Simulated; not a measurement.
Reactions of `B[CH2][GeH2][NH2]`.

Isolated molecules relaxed with PBE0-D4/def2-TZVP; ΔE leaves out vibrations. CBS: MP2 limit from def2 TZ/QZ plus the TZ coupled-cluster correction, frozen cores. This one scheme is used for every species, atoms too. Open shells (•) are unrestricted, without spin–orbit coupling. Spin–orbit coupling would lower the free atoms: a little for B, C; clearly for Ge. For Ge, Se outer-core shells are correlated without core-valence functions, so the limit isn't a true one: a few kJ/mol of doubt a bond, and 10 to 20 or more in all where bonds break to atoms. Scalar relativity is left out up to krypton. One conformer a species, not always the lowest.

```csv
reaction,HF/CBS(def2) (kJ/mol),MP2/CBS(def2) (kJ/mol),CCSD(T)/CBS(def2) (kJ/mol)
`B[CH2][GeH2][NH2]` + HCl → `B[CH2][GeH2][Cl]` + NH₃,-90,-75,-73
`B[CH2][GeH2][NH2]` → B• + C• + Ge• + 8 H• + N•,2954,4024,4008
`B[CH2][GeH2][NH2]` + H–F → `B[CH2][GeH2][F]` + NH₃,-84,-51,-55
`B[CH2][GeH2][NH2]` → `BC` + `[NH2][GeH]`,61,104,91
`B[CH2][GeH2][NH2]` + SiH₄ → `B[CH2][GeH2][SiH3]` + NH₃,11,-14,-16
`B[CH2][GeH2][NH2]` + H₂Se → `B[CH2][GeH2][SeH]` + NH₃,-57,-64,-60
`B[CH2][GeH2][NH2]` + H₂ → `B[CH2][GeH3]` + NH₃,-37,-12,-18
`B[CH2][GeH2][NH2]` + `N[SiH](O)Cl` → `[NH2][GeH2][O][SiH](N)Cl` + `BC`,-78,-51,-53
`B[CH2][GeH2][NH2]` + `N[SiH](O)F` → `[NH2][GeH2][O][SiH](N)F` + `BC`,-78,-49,-51
`B[CH2][GeH2][NH2]` + H₂O → `[NH2][GeH2][OH]` + `BC`,-55,-17,-19
```

Largest T1 diagnostic: 0.015, for `[NH2][GeH]`.

Wall-clock times of runs on species here (2 to 13 atoms): PBE0-D4/def2-TZVP vibrational analysis (15 runs), 0.15 s to 11 min each on 2 to 4 threads; PBE0-D4/def2-TZVP relaxation (20 runs), 0.15 to 69 s each on 2 to 4 threads, plus one NVIDIA H100 GPU for 2 of the runs. They ran on various AMD EPYC, Arm Neoverse and Intel Xeon processors (where recorded). Some hosts and some GPUs were shared, so the times are rough. The program was a development build.
